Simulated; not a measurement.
Reactions of C$_{2}$H$_{7}$AsSi (`C=C[SiH2][AsH2]`).

Computed with an electronic-structure code on PBE0-D4/def2-TZVP structures; ΔE is electronic, products minus reactants. CCSD(T)/CBS is the MP2 limit (def2-TZVPP, def2-QZVPP) plus CCSD(T) − MP2 in def2-TZVPP, frozen cores. This one scheme is used for every species. For As, Ge outer-core shells are correlated without core-valence functions, which leaves a few kJ/mol of doubt a bond. Scalar relativity is left out up to krypton. One conformer a species, not always the lowest.

| reaction | CCSD/CBS(def2) (eV) |
| --- | --- |
| `C=C[SiH2][AsH2]` + `C[SiH2][CH2][GeH3]` → `C[SiH2][SiH2][AsH2]` + `C=C[CH2][GeH3]` | 0.36 |
| `C=C[SiH2][AsH2]` + `CNC` → `CNC[AsH2]` + `C=C[SiH3]` | 0.66 |
| `C=C[SiH2][AsH2]` + CH₃OH → `CO[AsH2]` + `C=C[SiH3]` | 0.60 |
| `C=C[SiH2][AsH2]` + H₂O → `C=C[SiH2]O` + `[AsH3]` | -0.60 |
| `C=C[SiH2][AsH2]` + `S[SiH](Cl)Cl` → `C=C[SiH2]S[SiH](Cl)Cl` + `[AsH3]` | -0.41 |

**Question.** Give the CCSD(T)/CBS values in the same order. (An estimate is asked.)

**Answer.** The program gave: 0.36, 0.66, 0.61, -0.56, -0.43 eV.

Largest T1 diagnostic: 0.012, for `CO[AsH2]`.

Wall times of runs on species here: CCSD(T)/def2-QZVPP single point (3 runs), 1.4 s to 2.5 min each. They ran on 2 threads (processor not recorded). Development build of the program.
